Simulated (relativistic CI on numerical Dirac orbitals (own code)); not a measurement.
Calculated at this level of theory: Dirac-Coulomb-Breit CI, orbitals from a KLI potential per configuration, model QED (radiative potential, 1s self-energy scaled to tabulated hydrogen-like ionisation energies), unscaled Slater integrals (own radial code, finite nucleus).

CI space (outside the closed core [Kr] 4d10): 4f14.5s2.5p4, 4f14.5s.5p5, 4f14.5s2.5p3.5d, 4f14.5p6, 4f14.5s2.5p3.5f, 4f14.5s.5p4.5d, 4f14.5s2.5p3.5g, 4f14.5s.5p4.5f, 4f14.5s2.5p2.5d.5f, 4f13.5s2.5p5, 4f14.5p5.5d, 4f14.5s.5p4.5g, 4f14.5s.5p3.5d2, 4f14.5s2.5p3.6s, 4f14.5s2.5p3.6p, 4f14.5p5.5f, 4f14.5s2.5p2.5f.6s, 4f14.5p5.6s, 4f14.5s.5p3.5d.6s, 4f14.5s.5p4.6s, 4f13.5s2.5p4.5d, 4f14.5s2.5p3.6d, 4f14.5s2.5p2.5d2, 4f14.5s2.5p.5d3, 4f14.5s2.5p.5d2.5f, 4f14.5s.5p2.5d3, 4f14.5s2.5p.5d2.5g, 4f14.5s.5p2.5d2.5f, 4f14.5p4.5d2, 4f14.5p3.5d3, 4f14.5p3.5d2.5f, 4f14.5p3.5d2.5g, 4f14.5s2.5p2.6s2, 4f14.5s2.5p.5d.6s2, 4f14.5s2.5p.5f.6s2, 4f14.5s.5p2.5d.6s2, 4f14.5s2.5p.5g.6s2, 4f14.5s.5p2.5f.6s2. Double excitations out of closed p, d and f shells are left out; levels of such configurations are missing from the list, as are those of other unlisted configurations, and high levels can miss mixing partners. These lack a partner that the ground configuration has and come out too high: 4f13.5s2.5p4.5d, 4f14.5s.5p4.5g, 4f14.5s2.5p3.6s, 4f14.5s2.5p3.6p, 4f14.5s.5p4.6s.

At this charge energies of transitions that change n are usually good to better than 1 %, and those within a shell (Δn = 0) to a few per cent.

Outline of the computed level scheme of Db XL. Lowest level of each configuration: 4f14.5s2.5p4 3P_2 at 0.000 eV; 4f14.5s2.5p3.5d 3D°_2 at 143.925 eV; 4f14.5s.5p5 3P°_2 at 266.439 eV; 4f14.5s2.5p2.5d2 3F_2 at 291.754 eV; 4f14.5s2.5p3.5f 3G_3 at 358.103 eV.

Some strong electric-dipole decays among the lowest 45 levels: 4f14.5s2.5p3.5d 3P°_1 → 4f14.5s2.5p4 3P_2 (5.5e+12 s⁻¹); 4f14.5s2.5p3.5d 3D°_1 → 4f14.5s2.5p4 1S_0 (4.8e+12 s⁻¹); 4f14.5s2.5p3.5d 3P°_2 → 4f14.5s2.5p4 3P_2 (4.8e+12 s⁻¹); 4f14.5s2.5p3.5d 3D°_3 → 4f14.5s2.5p4 3P_2 (4.5e+12 s⁻¹); 4f14.5s.5p5 1P°_1 → 4f14.5s2.5p4 3P_2 (1.5e+12 s⁻¹); 4f14.5s2.5p3.5d 1F°_3 → 4f14.5s2.5p4 1D_2 (1.4e+12 s⁻¹); 4f14.5s.5p5 3P°_2 → 4f14.5s2.5p4 3P_2 (1.1e+12 s⁻¹); 4f14.5s2.5p3.5d 3D°_3 → 4f14.5s2.5p4 3P_2 (1.1e+12 s⁻¹).

LS names give the leading component of a level, which can be under half, so a name can repeat, a term be missing and a line seem to break the LS rules.

Run time: the calculation behind this needed 27 s of wall time on one thread of Arm Neoverse N1. The host was shared, so the time is rough.
